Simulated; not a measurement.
Values are calculated unless marked as measured or tabulated.
Correlation energies from several functionals, in hartree. Species: Rg [Rn] 5f14 6d10 7s1; Eu2+ [Xe] 4f7. Level of theory: non-relativistic Kohn-Sham, LDA (Slater exchange, Perdew-Wang correlation), spin-polarised, spherical densities, point nucleus (a radial shooting solver on a logarithmic mesh with Libxc functionals). Every spin shell is full or empty, so the densities are truly spherical. Functionals are evaluated on that one density, not self-consistently.

\begin{tabular}{lrr}
functional & Rg & Eu2+ \\ \hline
PW92 & -12.087 & -6.1121 \\
VWN5 & -12.133 & -6.1384 \\
Chachiyo & -11.967 & -6.0301 \\
PBE & -7.3482 & -3.4892 \\
PW91 & -7.8476 & -3.7609 \\
AM05 & -11.469 & -5.7266 \\
OP (B88) & -6.1185 & -3.1283 \\
TPSS & -7.3415 & -3.4902 \\
SCAN & -7.4040 & -3.5204 \\
B95 & -9.1893 & -4.3115 \\
\end{tabular}

Cost: of two timed runs behind this, the shorter took 0.24 s of wall time and the longer 0.32 s, on one thread (processor not recorded).
